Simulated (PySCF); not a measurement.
# How methods differ on the ionisation energy of Rf(65+)

Rf(65+) [Kr] 4d3 [4d3/2^3, M_J = 3/2] → Rf(66+) [Kr] 4d2 [4d3/2^2, M_J = 2], as a difference of total energies. All numbers are calculated (PySCF 2.14, the two-component X2C-1e Hamiltonian, in an even-tempered Gaussian basis (15 s from 12 bohr⁻², ratio 2.8; 14 p from 16 bohr⁻², ratio 2.8; 9 d from 16 bohr⁻², ratio 2.8; 3 f from 60 bohr⁻², ratio 3)). Correlated levels: [Ar] 3d10 frozen; the 86 highest virtual spinors dropped. "Screened" scales the spin-orbit matrix elements by Boettger's factors to mimic the two-electron term; Breit and QED terms are absent.

```json
{"method": "GHF (spin-free)", "ionisation energy (eV)": "4519.2"}
{"method": "GMP2 (spin-free)", "ionisation energy (eV)": "4519.0"}
{"method": "GHF (screened spin-orbit)", "ionisation energy (eV)": "4576.2"}
{"method": "GMP2 (screened spin-orbit)", "ionisation energy (eV)": "4576.6"}
```

Breit and QED terms and the two-electron picture change are absent.

The spin-free rows relax to the high-spin LS determinant and lack the spin-orbit shift.

The labels give the starting determinants; with spin-orbit coupling the two ends relaxed to ⟨J²⟩ = 3.75, ⟨L²⟩ = 7.74, ⟨S²⟩ = 2.37 and ⟨J²⟩ = 6.00, ⟨L²⟩ = 10.34, ⟨S²⟩ = 1.86.

For comparison: 4580 ± 30 eV (theoretical estimate listed by NIST; NIST Atomic Spectra Database, ionization energies).
